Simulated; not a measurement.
Computed with an electronic-structure code on PBE0-D4/def2-TZVP structures; ΔE is electronic, products minus reactants. CCSD(T)/CBS adds triple-zeta CCSD(T) − MP2 to the extrapolated MP2 energy (def2 sets, frozen cores). This one scheme is used for every species. Functionals use def2-TZVPP. One conformer a species, not always the lowest.

`FBOCF` + H₂S → `FBS` + `OCF`  (ligand exchange at a B–O bond)

```json
{"level": "r2SCAN0-D4", "ΔE (kcal/mol)": "13.9"}
{"level": "BHLYP-D4", "ΔE (kcal/mol)": "15.8"}
{"level": "BLYP", "ΔE (kcal/mol)": "13.4"}
{"level": "CCSD(T)/def2-SVP", "ΔE (kcal/mol)": "16.3"}
```

Task: What does CCSD(T)/CBS give? (Best estimate.)

Result: Computed: +14.2 kcal/mol. The listed levels differ from it by -0.3, 1.6, -0.8, 2.1 kcal/mol.

Largest T1 diagnostic among the species: 0.014.

From BLYP to BHLYP (50 % exact exchange), in def2-TZVPP and without D4, ΔE moves by +2.4 kcal/mol. Leaving LDA and LC-ωPBE aside and taking each functional with its dispersion term where it has one, the values, not all of them listed here, spread over 4.8 kcal/mol, from revPBE-D4 to BHLYP-D4. LDA lies +1.9 kcal/mol from PBE without D4.

CCSD(T)/CBS has its own doubt, a few kJ/mol and more with outer-core shells, so smaller differences from it don't rank the levels.

Wall-clock times of runs on species here (3 to 8 atoms): CCSD(T)/def2-SVP single point (4 runs), 0.15 to 7.5 s each; PBE0-D4/def2-TZVP vibrational analysis (4 runs), 2.9 s to 2.9 min each. They ran on 2 threads of Arm Neoverse N1 (where recorded). Some hosts were shared, so the times are rough. The program was a development build.
